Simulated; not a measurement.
Species: H$_{2}$BO, SMILES `[BH-]O` (charge -1, multiplicity 3).

Give a relaxed geometry from PBE-D3(BJ)/def2-SVPD.

Several could match; the one computed here: the end point of this relaxation (other conformers can exist; outside a Z-matrix the atoms follow the SMILES, hydrogens last).
Z-matrix (Å, degrees):
```
B
O 1 1.4542
H 2 0.9684 1 107.88
H 1 1.2355 2 124.47 3 -90.75
```
